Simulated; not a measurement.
Results of a calculation; reference values are marked as such.
Species: the phosphorus ion P6+. Configuration: [He] 2s2 2p5 (the NIST ground configuration).

Level of theory: scalar-relativistic Kohn-Sham, PBEsol, spin-polarised, spherical densities, finite nucleus; open shells are filled with parallel spins first; Fermi nuclear charge, rms radius 3.1889 fm (a radial shooting solver on a logarithmic mesh with Libxc functionals).

Energy parts (eV):
total: -8891.952
kinetic: 8923.401
electron-nucleus: -20106.683
Hartree: 2813.906
exchange-correlation: -522.576

Orbitals (lengths in bohr, moments of r in powers of bohr; <r^-3> diverges for s and p1/2; r(90%) holds 90 % of the orbital's charge):
| orbital | occ. | eigenvalue (eV) | <r^-3> | <r^4> | r(90%) |
|---|---|---|---|---|---|
| 1s up | 1 | -2217.295 | - | 0.0005403 | 0.185 |
| 1s down | 1 | -2215.344 | - | 0.0005383 | 0.185 |
| 2s up | 1 | -292.9073 | - | 0.1568 | 0.781 |
| 2s down | 1 | -289.3807 | - | 0.1599 | 0.785 |
| 2p up | 3 | -245.9108 | 69.88 | 0.1396 | 0.756 |
| 2p down | 2 | -241.9056 | 69.16 | 0.1441 | 0.762 |

The highest occupied level is 2p down at -241.91 eV. For comparison, the ionisation energy in NIST's Atomic Spectra Database is 263.6 eV (semi-empirical). In exact Kohn-Sham theory the highest level is minus the ionisation energy, but local and semilocal functionals leave it too shallow, through self-interaction and a potential that decays too fast; potentials with the right tail come closer. The electron density at the nucleus is 2386 e/bohr^3 (large components only). Spin moment in Bohr magnetons: 1. Summed over all electrons, <r^2> = 1.931 bohr^2, which gives a Langevin (diamagnetic) susceptibility term of -1.53 x 10^-6 cm^3/mol. The spin density at the nucleus is -0.344 e/bohr^3 (1s -1.342, 2s 0.998). The density falls to 0.001 e/bohr^3 at r = 1.55 bohr.

Time and hardware: the calculation behind this needed 0.08 s of wall time on one thread (processor not recorded).
